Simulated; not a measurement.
The numbers below are computed, except where a source is named.
Kinetic energies: the exact non-interacting value of the Kohn-Sham orbitals and orbital-free approximations, as 100 (|E| - |E exact|)/|E exact|, negative where the magnitude is too small. Species: Rb [Kr] 5s1; Pd [Kr] 4d10; Tc+ [Kr] 4d5 5s1; Lu3+ [Xe] 4f14. Level of theory: non-relativistic Kohn-Sham, LDA (Slater exchange, Perdew-Wang correlation), spin-polarised, spherical densities, point nucleus (a radial shooting solver on a logarithmic mesh with Libxc functionals). Every spin shell is full or empty, so the densities are truly spherical. Functionals are evaluated on that one density, not self-consistently.

| functional | Rb | Pd | Tc+ | Lu3+ |
|---|---|---|---|---|
| exact (hartree) | 2933.95 | 4932.23 | 4199.26 | 13841.5 |
| Thomas-Fermi | -5.82 | -5.43 | -5.53 | -4.86 |
| TF + vW/5 | +3.35 | +3.10 | +3.20 | +2.51 |
| LC94 | +0.04 | +0.06 | +0.07 | -0.05 |
| APBEK | +0.11 | +0.12 | +0.14 | -0.02 |
| Pearson | -1.05 | -0.95 | -0.96 | -0.94 |
| PG1 | +16.97 | +15.55 | +16.01 | +12.94 |
| DePristo-Kress | -0.08 | -0.09 | -0.07 | -0.25 |
| Ernzerhof | -0.39 | -0.40 | -0.38 | -0.54 |

Cost: 4 timed runs behind this took 0.27 to 0.39 s of wall time each, on one thread (processor not recorded).
